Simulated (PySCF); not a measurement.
Ligand exchange on a metal centre used in film growth or etching (Zn CH3-N(CH3)2). Isolated molecules, 0 K electronic values unless said otherwise. One relaxed conformer stands for each flexible species; it need not be the lowest.

The HOMO–LUMO gap from two functionals at the same geometries (BP86-D3(BJ)/def2-SVP), both in PySCF: PBE-D3(BJ)/def2-TZVP and TPSSh-D3(BJ)/def2-TZVP. 

| species | TPSSh-D3(BJ)/def2-TZVP (eV) |
|---|---|
| 0 of 2 CH3 replaced by N(CH3)2 ([Zn(CH3)2]) | 6.42 |
| 1 of 2 CH3 replaced by N(CH3)2 | 4.60 |
| 2 of 2 CH3 replaced by N(CH3)2 | 4.47 |

Task: What does PBE-D3(BJ)/def2-TZVP give for each?

Result: 
- 0 of 2 CH3 replaced by N(CH3)2 ([Zn(CH3)2]): 5.49
- 1 of 2 CH3 replaced by N(CH3)2: 3.59
- 2 of 2 CH3 replaced by N(CH3)2: 3.40
Over these rows, drawn at random from the members with no instability flagged (it was tested for open shells, ions and some series alone), PBE minus TPSSh-D3(BJ): mean -1.00 eV, from -1.07 eV to -0.92 eV.
